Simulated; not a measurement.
Reactions of AlFH$_{3}$Sb, SMILES `[F][AlH][SbH2]`.

Program: an electronic-structure code. Geometries: PBE0-D4/def2-TZVP. ΔE: electronic, gas phase. CBS: MP2 limit from def2 TZ/QZ plus the TZ coupled-cluster correction, frozen cores. This one scheme is used for every species. def2 core potentials past Kr. For I, Sb outer-core shells are correlated without core-valence functions, which leaves a few kJ/mol of doubt a bond. One conformer a species, not always the lowest.

(1) Order these by ΔE at CCSD(T)/CBS, lowest first. (An estimate is asked.)
A. `[F][AlH][SbH2]` + `N[SiH2]N[SiH2]Cl` → `N[SiH2][NH][AlH][F]` + `Cl[SiH2][SbH2]`
B. `[F][AlH][SbH2]` + SiH₄ → `[SiH3][SbH2]` + `[F][AlH2]`
C. `[F][AlH][SbH2]` + CH₃SH → `C[S][SbH2]` + `[F][AlH2]`
D. `[F][AlH][SbH2]` + HI → `[SbH2][I]` + `[F][AlH2]`
E. `[F][AlH][SbH2]` + `FBOC[SiH3]` → `F[BH][AlH][F]` + `[SiH3]C[O][SbH2]`

Largest T1 diagnostic: 0.014, for `[SiH3]C[O][SbH2]`.

## Answers

(1) D (-0.27 eV), A (0.00 eV), C (+0.23 eV), B (+0.32 eV), E (+2.80 eV).

Wall-clock times of runs on species here: PBE0-D4/def2-TZVP vibrational analysis (11 runs), 3 s to 2.3 min each. They ran on 2 to 4 threads of various Arm Neoverse and Intel Xeon processors (where recorded). Some shared hosts; development build.
